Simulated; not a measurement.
The meitnerium ion Mt18+, 91 electrons, occupied as [Hg] 5f(5/2: 6, 7/2: 3) 6p(1/2: 2, 3/2: 0) (not the ground configuration).

All-electron calculation, Dirac Kohn-Sham, relativistic LDA (MacDonald-Vosko exchange, VWN5 correlation), spin-unpolarised, spherical densities, finite nucleus; Fermi nuclear charge, rms radius 6.02 fm (estimated from 0.836 A^(1/3) + 0.57 fm). Program: a radial shooting solver on a logarithmic mesh with Libxc functionals.

Energy parts (hartree):
| part | energy |
|---|---|
| total | -43689.0311 |
| kinetic | 60188.5572 |
| electron-nucleus | -117840.2722 |
| Hartree | 14456.4919 |
| exchange-correlation | -493.8081 |

Orbitals (lengths in bohr, moments of r in powers of bohr; <r^-3> diverges for s and p1/2):
orbital  occ.  eigenvalue (hartree)      <r^2>  <r^-3>  small-component weight
1s1/2       2             -6489.296  0.0001570       -                1.90e-01
2s1/2       2             -1312.659   0.002240       -                4.67e-02
2p1/2       2             -1277.407   0.001463       -                4.71e-02
2p3/2       4             -942.4127   0.002609   65830                3.64e-02
3s1/2       2             -359.4502    0.01470       -                1.64e-02
3p1/2       2             -342.4908    0.01289       -                1.64e-02
3p3/2       4             -261.8561    0.01883   17670                1.32e-02
3d3/2       4             -235.4521    0.01380    3206                1.32e-02
3d5/2       6             -221.0725    0.01533    2190                1.25e-02
4s1/2       2             -110.8238    0.06612       -                6.35e-03
4p1/2       2             -102.6208    0.06431       -                6.27e-03
4p3/2       4             -79.82343    0.08851    5122                5.03e-03
4d3/2       4             -67.04676    0.08423   905.7                4.81e-03
4d5/2       6             -63.22233    0.09120   597.4                4.55e-03
4f5/2       6             -46.34807    0.07863   161.8                4.21e-03
4f7/2       8             -45.22761    0.08170   147.3                4.10e-03
5s1/2       2             -37.85851     0.2549       -                2.40e-03
5p1/2       2             -34.22865     0.2649       -                2.30e-03
5p3/2       4             -27.65664     0.3576    1482                1.82e-03
5d3/2       4             -22.30490     0.3992   239.2                1.61e-03
5d5/2       6             -21.31425     0.4298   155.8                1.51e-03
5f5/2       6             -14.88760     0.5409   33.47                1.17e-03
5f7/2       3             -14.66108     0.5586   30.30                1.13e-03
6s1/2       2             -16.21651     0.9196       -                8.55e-04
6p1/2       2             -14.76869      1.001       -                7.94e-04
6p3/2       0             -12.86804      1.288   443.0                6.56e-04

The highest occupied level is 5f7/2 at -398.95 eV. The electron density at the nucleus is 2.616e+07 e/bohr^3. Summed over all electrons, <r^2> = 18.33 bohr^2, which gives a Langevin (diamagnetic) susceptibility term of -14.5 x 10^-6 cm^3/mol.

Timing: the calculation behind this took 0.14 s of wall time on one thread (processor not recorded).
